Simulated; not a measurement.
Cost and result up the ladder for Ni(methallyl)Me(PH3) (C5H13NiP) (20 atoms). Charge 0, multiplicity 1. Geometry: PBE0-D4/def2-SVP.

```xyz
20

Ni    0.2149    0.4646    0.2093
C    -0.1770   -1.2849    1.1768
C     0.2705   -1.4927   -0.1457
C    -0.6510   -2.0631   -1.1867
C     1.4837   -0.8707   -0.5211
H     0.5508   -1.2392    1.9968
H    -1.1688   -1.6504    1.4636
H    -0.4503   -3.1407   -1.3057
H    -1.7074   -1.9512   -0.9019
H    -0.4983   -1.5863   -2.1657
H     2.3068   -0.7924    0.1997
H     1.7894   -0.8790   -1.5706
C     0.9237    1.9543   -0.7957
H     1.2748    2.7599   -0.1227
H     0.1239    2.3955   -1.4215
H     1.7608    1.7041   -1.4657
P    -1.1683    1.6351    1.3402
H    -1.0092    1.6911    2.7526
H    -2.5547    1.3132    1.3457
H    -1.3145    3.0330    1.1182
```

The program on 4 threads of Arm Neoverse N1 on a shared host. Times are rough, and most runs start from the orbitals of an earlier one. CAM-B3LYP-D4/def2-TZVP serves as the yardstick here, not as an exact answer. Differences are given only for rows in sets of like size (and for xTB, whose basis is part of the method), since another set adds its own error. Binding counts from free atoms at the same level (Ni triplet, C triplet, H doublet, P quartet; other spins of the atoms weren't run), without zero-point energy or a counterpoise term.

The 6-31G sets use Cartesian d functions. B3LYP takes the VWN-RPA correlation.

Run but left out: HF/6-31G (restricted singlet, unstable in another Hartree–Fock run and untested here); MP2/def2-TZVP, CCSD(T)/def2-SVP (restricted singlet, unstable towards broken spin symmetry).

```csv
level,functions,wall time,binding energy per atom (eV),difference from CAM-B3LYP-D4/def2-TZVP (eV)
PBE-D4/def2-SVP,184,5.5 s,3.97,–
B3LYP-D4/6-31G,113,6 s,3.72,–
PBE0-D4/def2-SVP,184,9 s,3.85,–
BLYP-D4/def2-TZVP,315,9.5 s,3.82,0.02
PBE-D4/def2-TZVP (with forces),315,12 s,3.91,0.11
PBE0-D4/def2-TZVP,315,18 s,3.80,0.01
r2SCAN-D4/def2-TZVP,315,19 s,3.84,0.05
CAM-B3LYP-D4/def2-TZVP,315,20 s,3.80,0.00
```
